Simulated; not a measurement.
Program: an electronic-structure code. Geometries: PBE0-D4/def2-TZVP. ΔE: electronic, gas phase. CCSD(T)/CBS is the MP2 limit (def2-TZVPP, def2-QZVPP) plus CCSD(T) − MP2 in def2-TZVPP, frozen cores. Functionals use def2-TZVPP. B3LYP here is the variant with VWN-RPA as its local correlation; programs differ in this. Elements past krypton have def2 core potentials. For Sn outer-core shells are correlated without core-valence functions, which leaves a few kJ/mol of doubt a bond. Each species was taken in one conformer, which may not be the lowest.

Reaction (redistribution): `CN[SiH](N)N` + `[SH][SnH3]` → `N[SiH](N)S` + `C[NH][SnH3]`

```csv
level,ΔE (kJ/mol),difference from CCSD(T)/CBS
PBE-D4,65.0,-3.0
r2SCAN-D4,69.4,1.4
PBE0-D4,70.1,2.1
B3LYP-D4,72.0,4.0
ωB97X-V,69.4,1.4
PBE,65.2,-2.8
r2SCAN,69.2,1.2
B3LYP,72.7,4.7
HF/def2-TZVPP,80.6,12.6
SCS-MP2/def2-TZVPP,67.8,-0.2
CCSD/def2-TZVPP,70.7,2.7
CCSD(T)/def2-TZVPP,68.4,0.4
HF/def2-QZVPP,80.7,12.7
SCS-MP2/def2-QZVPP,67.7,-0.3
MP2/CBS(def2),66.9,-1.1
CCSD/CBS(def2),70.3,2.3
CCSD(T)/CBS,68.0,0
```

Largest T1 diagnostic among the species: 0.012.

In def2-TZVPP, CCSD(T) changes the Hartree–Fock value by −12.1 kJ/mol (the triples alone add −2.3 kJ/mol) and MP2 changes it by −13.2 kJ/mol. From PBE to PBE0 (25 % exact exchange), in def2-TZVPP and without D4, ΔE moves by +5.1 kJ/mol.

CCSD(T)/CBS has its own doubt, a few kJ/mol and more with outer-core shells, so smaller differences from it don't rank the levels.

Wall times of runs on species here (6 to 14 atoms): PBE-D4/def2-TZVPP single point (4 runs), 0.9 to 4.1 s each on 2 to 4 threads; PBE0-D4/def2-TZVP vibrational analysis (3 runs), 25 s to 3.1 min each on 2 threads. The processor was Arm Neoverse V1 (where recorded). Some hosts were shared, so the times are rough. The program was a development build.
